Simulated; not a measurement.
Reaction (cleavage of the Al–Al bond): `[NH2][Al]([AlH2])[GaH2]` + `C/C=C/S` → `C/C=C\[S][AlH2]` + `[NH2][AlH][GaH2]`

Computed with an electronic-structure code on PBE0-D4/def2-TZVP structures; ΔE is electronic, products minus reactants. CCSD(T)/CBS adds triple-zeta CCSD(T) − MP2 to the extrapolated MP2 energy (def2 sets, frozen cores). Double bonds are as drawn, so ΔE can hold a change between cis and trans. DFT in def2-TZVPP. B3LYP here is the variant with VWN-RPA as its local correlation; programs differ in this. For Ga outer-core shells are correlated without core-valence functions, which leaves a few kJ/mol of doubt a bond. Scalar relativity is left out up to krypton. One conformer a species, not always the lowest.

`[NH2][Al]([AlH2])[GaH2]`:

Cartesian coordinates in Å:
```
N -0.796 1.792 -0.050
Al -0.032 0.186 0.007
Al -1.663 -1.791 -0.482
Ga 2.436 0.073 0.533
H -1.773 1.943 -0.245
H -0.336 2.676 0.099
H -1.162 -3.297 -0.663
H -3.240 -1.566 -0.620
H 2.999 -0.142 1.998
H 3.566 0.126 -0.576
```

`C/C=C/S`:

Z-matrix (Å, degrees):
```
C
C 1 1.490
H 1 1.095 2 111.2
H 1 1.092 2 111.4 3 120.6
H 1 1.095 2 111.2 3 -118.8
C 2 1.328 1 124.0 3 -120.6
H 2 1.088 1 116.8 3 59.4
S 6 1.748 2 128.3 1 180.0
H 6 1.087 2 120.4 1 0.1
H 8 1.343 6 97.1 2 0.0
```

`C/C=C\[S][AlH2]`:

```xyz
12

C    -0.518    1.007    1.099
C    -0.783   -0.293    0.429
C     0.111   -1.272    0.161
S     1.875   -1.128    0.286
Al    1.055   -0.100   -1.517
H    -0.992    0.991    2.087
H    -0.957    1.841    0.548
H     0.549    1.184    1.231
H    -1.824   -0.526    0.216
H    -0.268   -2.214   -0.229
H     0.980    1.478   -1.503
H     0.772   -0.968   -2.808
```

`[NH2][AlH][GaH2]`:

```xyz
8

N     1.342    0.501   -1.130
Al    0.704    0.011    0.450
Ga   -1.755   -0.470    0.714
H     0.804    0.616   -1.973
H     2.312    0.709   -1.308
H     1.783   -0.090    1.617
H    -2.378   -1.911    0.517
H    -2.813    0.634    1.115
```

Question: Is it downhill or uphill in electronic energy at CCSD(T)/CBS, and by how much? (Best estimate.)

Answer: the program gave: Downhill: ΔE = -112.7 kJ/mol.

Question: What do these levels give: PBE-D4, B3LYP-D4, ωB97X-V, B2PLYP, r2SCAN, HF/def2-TZVPP, MP2/def2-TZVPP, SCS-MP2/def2-TZVPP, CCSD/def2-TZVPP, HF/def2-QZVPP, SCS-MP2/def2-QZVPP, MP2/CBS(def2)? (Best estimate.)

Answer: The calculation gave: PBE-D4 -103.0, B3LYP-D4 -106.0, ωB97X-V -112.8, B2PLYP -107.6, r2SCAN -117.3, HF/def2-TZVPP -96.3, MP2/def2-TZVPP -127.5, SCS-MP2/def2-TZVPP -116.6, CCSD/def2-TZVPP -104.5, HF/def2-QZVPP -96.6, SCS-MP2/def2-QZVPP -119.0, MP2/CBS(def2) -131.5 kJ/mol.

Largest T1 diagnostic among the species: 0.014.

From PBE to PBE0 (25 % exact exchange), in def2-TZVPP and without D4, ΔE moves by −6.7 kJ/mol. The D4 term adds −10.4 kJ/mol with B3LYP and −5.2 kJ/mol with PBE0; it sums over pairs of atoms, weighted by their polarisabilities, and B3LYP, whose exchange is more repulsive, gets the larger term.

Wall-clock times of runs on species here (8 to 12 atoms): PBE-D4/def2-TZVPP single point (4 runs), 2.3 to 3.2 s each; PBE0-D4/def2-TZVPP single point (4 runs), 2.6 to 4 s each; wB97X-V/def2-TZVPP single point (4 runs), 7 to 10 s each; MP2/def2-QZVPP single point (4 runs), 18 to 30 s each; CCSD(T)/def2-TZVPP single point (4 runs), 46 s to 2.9 min each; PBE0-D4/def2-TZVP vibrational analysis (3 runs), 80 s to 2.4 min each. They ran on 2 to 4 threads of various AMD EPYC and Arm Neoverse processors. The hosts were shared with other jobs. The program was a development build.
